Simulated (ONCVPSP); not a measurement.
## Pseudopotential generation for gold (Au): ONCV, PBEsol, fully relativistic.

| Item | Value |
| --- | --- |
| Element | Au (Z = 79) |
| Generator | ONCVPSP 4.0.1 |
| Type | optimised norm-conserving Vanderbilt (ONCV) |
| Functional | PBEsol |
| Relativity | fully relativistic |
| Frozen core | [Kr] 4d10 |
| Valence charge | 33 |
| Reference configuration | 4f14 5s2 5p6 5d10 6s0.75 6p0.25 |
| Partial waves | 5s+6s: rc 1.60 bohr, ncon 3, nbas 8, qcut 7.6 1/bohr, 2 projectors; 5p+6p: rc 2.10 bohr, ncon 4, nbas 8, qcut 7.2 1/bohr, 2 projectors; 5d: rc 1.85 bohr, ncon 3, nbas 8, qcut 7.1 1/bohr, 2 projectors, debl 1.9 Ha; 4f: rc 0.75 bohr, ncon 5, nbas 10, qcut 27 1/bohr, local |
| Local potential | the f channel |
| Core correction | Teter function fitted to the true core (icmod 2), fcfact 0.4 |

Open shells are filled in proportion to 2j + 1.

All-electron outer shells of the reference configuration (PBEsol, scalar-relativistic, ld1.x):

| shell | level (eV) | outermost node (bohr) | outermost maximum (bohr) |
| --- | --- | --- | --- |
| 4p | -546.60 | 0.22 | 0.40 |
| 4d | -326.35 | 0.20 | 0.41 |
| 5s | -109.05 | 0.48 | 0.84 |
| 4f | -81.80 | – | 0.37 |
| 5p | -60.43 | 0.52 | 0.96 |
| 5d | -7.50 | 0.56 | 1.21 |
| 6s | -6.26 | 1.11 | 2.29 |
| 6p | -1.04 | 1.32 | 3.51 |

Q: Does the generator finish with these settings?

A: Yes, a potential is produced.

Q: Estimate the cutoffs (Ha) at which the residual kinetic energy of the hardest occupied pseudo-wave falls to 1 and 0.1 mHa per electron.

A: 294 Ha and 321 Ha.

Q: What does a ghost test show?

A: Ghosts flagged at negative energy: s at -1521.8 eV, s at -8.0 eV, p3/2 at -892.5 eV, d5/2 at -155.7 eV, p1/2 at -727.1 eV; GHOST(+) flagged for d3/2 at 88.4 eV. A true bound ghost makes a file unfit for plane-wave use.

Q: Which valence shell sets the plane-wave cutoff?

A: 4f: 294 Ha for 1 mHa per electron, against 20 Ha for 5s.

Its largest configuration-test error is -3.3 meV (4f14 5s2 5p6 5d10 6s0 6p0). 1 of 4 tests not solved or not reliable.

Time and hardware: the ONCVPSP run behind this needed 9 s of wall time on one thread (processor not recorded).
